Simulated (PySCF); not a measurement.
C3H11NSi2, SMILES C=C([SiH3])N(C)[SiH3]. Atoms are numbered in the order given.

```xyz
17

C     -1.2382    -1.8083    -0.0714
C     -0.6555    -0.5881     0.0285
Si    -1.7331     0.7726     0.7937
N      0.6444    -0.3187    -0.4205
C      1.3771    -1.4208    -1.0293
Si     1.5556     1.1442    -0.0703
H     -2.2617    -1.9573     0.2734
H     -0.7371    -2.6831    -0.4907
H     -1.9876     1.8881    -0.1636
H     -3.0279     0.1451     1.1728
H     -1.0955     1.3514     2.0134
H      0.8287    -1.8248    -1.8984
H      2.3598    -1.0741    -1.3812
H      1.5404    -2.2519    -0.3185
H      0.5981     2.2594     0.1401
H      2.4336     1.4262    -1.2399
H      2.4239     1.0197     1.1406
```

Geometry optimised at B3LYP-D3(BJ)/def2-SVP. This is a generated structure with no PubChem entry under its InChIKey; it may be hypothetical. Other conformers were not sampled.

The numbers are results of HF/def2-TZVP (PySCF), not measurements.

ESP charges are fitted to the potential on shells at 1.4 to 2.0 van der Waals radii. Atomic charges (e):

```json
[
 {"atom": "C1", "ESP fit": "-0.65", "Mulliken": "-0.35", "IAO": "-0.39", "meta-Löwdin": "-0.33", "Löwdin": "-0.26"},
 {"atom": "C2", "ESP fit": "0.10", "Mulliken": "-0.07", "IAO": "-0.14", "meta-Löwdin": "-0.10", "Löwdin": "-0.35"},
 {"atom": "Si3", "ESP fit": "0.23", "Mulliken": "0.31", "IAO": "0.80", "meta-Löwdin": "0.64", "Löwdin": "0.34"},
 {"atom": "N4", "ESP fit": "0.01", "Mulliken": "-0.31", "IAO": "-0.54", "meta-Löwdin": "-0.46", "Löwdin": "0.00"},
 {"atom": "C5", "ESP fit": "-0.53", "Mulliken": "-0.26", "IAO": "-0.23", "meta-Löwdin": "-0.16", "Löwdin": "-0.29"},
 {"atom": "Si6", "ESP fit": "0.32", "Mulliken": "0.36", "IAO": "0.95", "meta-Löwdin": "0.78", "Löwdin": "0.29"},
 {"atom": "H7", "ESP fit": "0.22", "Mulliken": "0.13", "IAO": "0.14", "meta-Löwdin": "0.11", "Löwdin": "0.12"},
 {"atom": "H8", "ESP fit": "0.23", "Mulliken": "0.12", "IAO": "0.13", "meta-Löwdin": "0.10", "Löwdin": "0.11"},
 {"atom": "H9", "ESP fit": "-0.07", "Mulliken": "-0.05", "IAO": "-0.18", "meta-Löwdin": "-0.14", "Löwdin": "-0.05"},
 {"atom": "H10", "ESP fit": "-0.06", "Mulliken": "-0.06", "IAO": "-0.17", "meta-Löwdin": "-0.13", "Löwdin": "-0.05"},
 {"atom": "H11", "ESP fit": "-0.07", "Mulliken": "-0.05", "IAO": "-0.18", "meta-Löwdin": "-0.14", "Löwdin": "-0.05"},
 {"atom": "H12", "ESP fit": "0.16", "Mulliken": "0.12", "IAO": "0.12", "meta-Löwdin": "0.10", "Löwdin": "0.11"},
 {"atom": "H13", "ESP fit": "0.18", "Mulliken": "0.12", "IAO": "0.12", "meta-Löwdin": "0.09", "Löwdin": "0.11"},
 {"atom": "H14", "ESP fit": "0.17", "Mulliken": "0.12", "IAO": "0.11", "meta-Löwdin": "0.09", "Löwdin": "0.11"},
 {"atom": "H15", "ESP fit": "-0.06", "Mulliken": "-0.04", "IAO": "-0.18", "meta-Löwdin": "-0.14", "Löwdin": "-0.04"},
 {"atom": "H16", "ESP fit": "-0.08", "Mulliken": "-0.06", "IAO": "-0.18", "meta-Löwdin": "-0.15", "Löwdin": "-0.05"},
 {"atom": "H17", "ESP fit": "-0.08", "Mulliken": "-0.06", "IAO": "-0.20", "meta-Löwdin": "-0.16", "Löwdin": "-0.06"}
]
```

Computed Mayer and Wiberg (Löwdin basis) orders of the bonds:
```json
[
 {"bond": "C1–C2", "Mayer": "1.80", "Wiberg": "2.02"},
 {"bond": "C2–Si3", "Mayer": "0.95", "Wiberg": "1.02"},
 {"bond": "C2–N4", "Mayer": "1.08", "Wiberg": "1.41"},
 {"bond": "N4–C5", "Mayer": "0.91", "Wiberg": "1.29"},
 {"bond": "N4–Si6", "Mayer": "1.06", "Wiberg": "1.22"},
 {"bond": "C1–H7", "Mayer": "0.98", "Wiberg": "0.89"},
 {"bond": "C1–H8", "Mayer": "0.97", "Wiberg": "0.89"},
 {"bond": "Si3–H9", "Mayer": "0.97", "Wiberg": "0.95"},
 {"bond": "Si3–H10", "Mayer": "0.97", "Wiberg": "0.94"},
 {"bond": "Si3–H11", "Mayer": "0.97", "Wiberg": "0.95"},
 {"bond": "C5–H12", "Mayer": "0.98", "Wiberg": "0.92"},
 {"bond": "C5–H13", "Mayer": "0.98", "Wiberg": "0.91"},
 {"bond": "C5–H14", "Mayer": "0.98", "Wiberg": "0.92"},
 {"bond": "Si6–H15", "Mayer": "0.97", "Wiberg": "0.92"},
 {"bond": "Si6–H16", "Mayer": "0.97", "Wiberg": "0.95"},
 {"bond": "Si6–H17", "Mayer": "0.96", "Wiberg": "0.96"}
]
```
